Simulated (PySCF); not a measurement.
# Electron correlation in Fm (fermium, neutral)

[Rn] 5f13 7s1, high-spin 3F determinant (an excited configuration). Computed with PySCF 2.14 in cc-pVDZ-X2C, with scalar relativity by spin-free X2C-1e. Frozen: [Xe] 4f14 5d10; 22 electrons correlated.

MP2 pair energies summed by pair of shells (mhartree):

| pair | energy | share (%) |
| --- | --- | --- |
| 5f-5f | -472.37 | 47.0 |
| 5f-6p | -322.11 | 32.1 |
| 6p-6p | -96.84 | 9.6 |
| 5f-6s | -59.54 | 5.9 |
| 6s-6p | -22.81 | 2.3 |
| 5f-7s | -13.54 | 1.3 |
| 6p-7s | -12.66 | 1.3 |
| 6s-6s | -4.17 | 0.4 |
| 6s-7s | -0.45 | 0.0 |

Total MP2 correlation energy: -1004.5 mhartree.

Same-spin part -380.05 and opposite-spin part -624.45 mhartree; SCS-MP2 scales them by 1/3 and 6/5 to -876.02 mhartree.
